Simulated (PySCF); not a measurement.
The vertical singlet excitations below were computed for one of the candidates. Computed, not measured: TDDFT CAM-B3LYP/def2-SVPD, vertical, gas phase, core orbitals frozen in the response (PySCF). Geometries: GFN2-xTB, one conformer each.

| state | ν̃ (cm⁻¹) | f | main configurations (H = HOMO, L = LUMO) |
| --- | --- | --- | --- |
| S1 | 20160 | 0.0000 | H→L+1 (95%) |
| S2 | 26850 | 0.0009 | H-1→L (97%) |
| S3 | 33810 | 0.0041 | H→L (99%) |
| S4 | 42860 | 0.0014 | H→L+2 (85%) |
| S5 | 44000 | 0.026 | H-1→L+1 (91%) |
| S6 | 47950 | 0.0026 | H→L+3 (72%) |
| S7 | 50800 | 0.035 | H-1→L+2 (71%), H-1→L+3 (16%) |
| S8 | 51440 | 0.0032 | H→L+4 (78%), H→L+3 (12%) |

Triplets computed (Tamm–Dancoff): 2.07, 2.69, 3.99 eV.

Question: Which structure fits? All have the formula C4H4O3Si.
A. `O=COC1=CC(=O)[SiH2]1`
B. `O=COC1=C[SiH2]C1=O`
C. `O=C=C1CC(=O)[SiH2]O1`
D. `C#CC(=O)O[SiH2]C=O`
E. `c1(=O)c(cc1O[SiH3])=O`

Answer: C. Its S1, at 2.50 eV, is the lowest among the candidates; the nearest of the others has S1 at 3.21 eV. S1 is HOMO→LUMO+1 (95%). Löwdin shares by element: HOMO carbon 50% or more, oxygen 39% or more; LUMO carbon 46% or more, oxygen 29% or more, silicon 11%. At the same level the other candidates give, for their lowest levels:
- `O=COC1=C[SiH2]C1=O`: 3.35 eV (f 0.001); 5.49 eV (f 0.004); 5.67 eV (f 0.001); 5.69 eV (f 0.037); 6.17 eV (f 0.138); T1 2.82 eV; HOMO -8.57, LUMO -0.93 eV
- `O=COC1=CC(=O)[SiH2]1`: 3.26 eV (f 0.001); 5.21 eV (f 0.001); 5.62 eV (f 0.127); 5.65 eV (f 0.004); 6.01 eV (f 0.166); T1 2.79 eV; HOMO -8.05, LUMO -0.87 eV
- `C#CC(=O)O[SiH2]C=O`: 3.21 eV (f 0.001); 4.93 eV (f 0.000); 5.77 eV (f 0.000); 6.07 eV (f 0.000); 6.12 eV (f 0.092); T1 2.52 eV; HOMO -8.84, LUMO -0.96 eV
- `O=c1cc(O[SiH3])c1=O`: 3.44 eV (f 0.000); 4.03 eV (f 0.000); 5.67 eV (f 0.149); 5.69 eV (f 0.003); 6.24 eV (f 0.156); T1 3.01 eV; HOMO -8.67, LUMO -1.09 eV

Run times: 5 timed runs behind this (TDDFT CAM-B3LYP/def2-SVPD; inputs of 12 atoms) needed 39 s to 2.2 min of wall time each (median 1.7 min), on one thread of Arm Neoverse V1 or Intel Xeon at 2.5 GHz. The hosts were shared with other jobs.
